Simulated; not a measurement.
`C[CH](C)[Zn][Cl]` + H₂S → `[SH][Zn][Cl]` + `CCC` at 500 K and 1 bar (ligand exchange at a Zn–C bond).

Isolated molecules relaxed with PBE0-D4/def2-TZVP; ΔE leaves out vibrations. CCSD(T)/CBS adds triple-zeta CCSD(T) − MP2 to the extrapolated MP2 energy (def2 sets, frozen cores). This one scheme is used for every species. Scalar relativity is left out up to krypton. One conformer a species, not always the lowest.

```csv
species,CCSD(T)/CBS energy (Eh),H − E (kJ/mol),S (J/(mol·K))
`C[CH](C)[Zn][Cl]`,-2356.58747,295.6,431.1
H₂S,-398.97279,57.0,224.0
`[SH][Zn][Cl]`,-2636.62673,55.8,341.8
`CCC`,-118.98051,304.1,314.1
```

H − E and S are ideal-gas, rigid-rotor, harmonic terms from PBE0-D4/def2-TZVP, for one conformer and one mirror image of each species. 1 Eh = 2625.50 kJ/mol, R = 8.31446 J/(mol·K).

**Question.** By hand: ΔE, ΔH, ΔS and ΔG.

**Answer.** ΔE = (-2636.62673) + (-118.98051) − (-2356.58747) − (-398.97279) = -0.04698 Eh = -123.3 kJ/mol. Δ(H − E) = 55.8 + 304.1 − 295.6 − 57.0 = 7.3, so ΔH = -116.0 kJ/mol. ΔS = 341.8 + 314.1 − 431.1 − 224.0 = 0.8 J/(mol·K). ΔG = -116.0 − 500 × (0.8)/1000 = -116.4 kJ/mol.

**Question.** By hand: the equilibrium constant, and the temperature at which ΔG would vanish if ΔH and ΔS stayed fixed.

**Answer.** log₁₀ K = −ΔG/(RT ln 10) = 12.2. ΔH and −TΔS have one sign here, so there is no such temperature. One of them is within its doubt of zero, so this could turn.

The number of gas molecules stays the same, so ΔS is small and ΔH decides. A doubt of 5 kJ/mol in ΔE shifts log₁₀ K by 0.5 here. Other conformers and mirror images would add mixing entropy, several J/(mol·K) or more a flexible species. These are equilibria of isolated gas molecules and say nothing of rates. Largest T1 diagnostic: 0.014 (customary marks: 0.02 for closed shells, 0.045 for open ones).

Wall-clock times of runs on species here (3 to 12 atoms): PBE0-D4/def2-TZVP relaxation (4 runs), 0.6 to 24 s each; PBE0-D4/def2-TZVP vibrational analysis (4 runs), 2.9 s to 3.1 min each. They ran on 2 to 4 threads of Arm Neoverse V2 or Intel Xeon Platinum 8488C (where recorded). Some hosts were shared with other jobs. The program was a development build.
